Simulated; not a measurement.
All-electron atom: neutral fermium in [Rn] 5f10 7p4 (not the ground configuration). All-electron calculation, Dirac Kohn-Sham, BLYP, spin-unpolarised, spherical densities, point nucleus; open shells fill j = l - 1/2 first. Program: a radial shooting solver on a logarithmic mesh with Libxc functionals.

Spin-orbit splittings of the eigenvalues, e(l+1/2) - e(l-1/2), with zeta = 2 splitting/(2l+1) and mean radii in bohr:

\begin{tabular}{lrrrrr}
shell & occ. & splitting (eV) & zeta (eV) & <r> j=l-1/2 & <r> j=l+1/2 \\ \hline
2p & 6 & 5858 & 3905 & 0.03948 & 0.05089 \\
3p & 6 & 1379 & 919.5 & 0.1208 & 0.1412 \\
3d & 10 & 264.4 & 105.8 & 0.1211 & 0.1270 \\
4p & 6 & 374.5 & 249.6 & 0.2759 & 0.3148 \\
4d & 10 & 66.32 & 26.53 & 0.3084 & 0.3195 \\
4f & 14 & 18.42 & 5.264 & 0.3022 & 0.3075 \\
5p & 6 & 97.29 & 64.86 & 0.5836 & 0.6648 \\
5d & 10 & 14.43 & 5.772 & 0.7254 & 0.7527 \\
5f & 10 & 2.176 & 0.6218 & 1.023 & 1.051 \\
6p & 6 & 16.46 & 10.97 & 1.353 & 1.595 \\
7p & 4 & 1.667 & 1.111 & 3.811 & 4.576 \\
\end{tabular}

Timing: the calculation behind this took 0.33 s on one thread (processor not recorded).
